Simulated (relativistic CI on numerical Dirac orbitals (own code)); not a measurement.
**Ions with 17 electrons, Ir LXI to Cm LXXX**

These numbers are calculated, not measured: Dirac-Coulomb-Breit CI, separate exchange-only KLI orbitals for each configuration, model QED, unscaled Slater integrals (own radial code, finite nucleus).

Configuration list (outside the closed core [Ne]): 3s2 3p5, 3s 3p6, 3s2 3p4 3d, 3s 3p5 3d, 3p6 3d, 3p5 3d2, 3p4 3d3. Double excitations out of closed p, d and f shells are left out; levels of such configurations are missing from the list, as are those of other unlisted configurations, and high levels can miss mixing partners.

Energies above each ion's lowest level, in eV. Levels are followed by their leading LS label, which can pass from one level to another where the coupling changes.

```
      Ion  3s2 3p5 2P°_3/2  3s2 3p4 3d 4D_5/2  3s2 3p4 3d 4P_1/2  3s2 3p4 3d 2F_7/2  3s2 3p4 3d 2D_3/2
   Ir LXI                0              253.9             255.14              257.2              277.9
  Pt LXII                0             258.24             259.48             261.46             282.62
 Au LXIII                0             262.59             263.84             265.74             287.35
  Hg LXIV                0             266.97             268.22             270.04              292.1
   Tl LXV                0             271.36             272.62             274.36             296.87
  Pb LXVI                0             275.76             277.03             278.69             301.66
 Bi LXVII                0             280.19             281.46             283.04             306.47
  At LXIX                0             289.09             290.38             291.79             281.02
   Rn LXX                0             293.57             294.87             296.19             285.33
  Fr LXXI                0             298.06             299.37             300.61             289.67
 Ra LXXII                0             302.58              303.9             305.05             294.03
Ac LXXIII                0             307.11             308.44             309.51             298.41
 Th LXXIV                ?                  ?                  ?                  ?                  ?
  Pa LXXV                0             316.23             317.59             318.48             307.23
  Cm LXXX                0             339.37             340.83             341.24             329.66
```

Q: Fill in the row of Th LXXIV.

A: 3s2 3p5 2P°_3/2 0, 3s2 3p4 3d 4D_5/2 311.66, 3s2 3p4 3d 4P_1/2 313.01, 3s2 3p4 3d 2F_7/2 313.98, 3s2 3p4 3d 2D_3/2 302.81 (eV).

The lowest level keeps the configuration 3s2 3p5 and J = 3/2 throughout.

Between Z = 89 and 96 the energy of 3s2 3p4 3d 4D_5/2 follows a local power law Z^1.3. For orientation: electrostatic splittings inside a shell grow about linearly with the screened charge, excitations that change n as its square, and fine structure as its fourth power; written in Z itself the exponents are larger, since the screened charge grows faster in proportion.

Time and hardware: 15 timed runs behind this took 0.34 to 0.37 s of wall time each (median 0.35 s), on one thread of AMD EPYC 7R43 (Zen 3). The hosts were shared, so the times are rough.
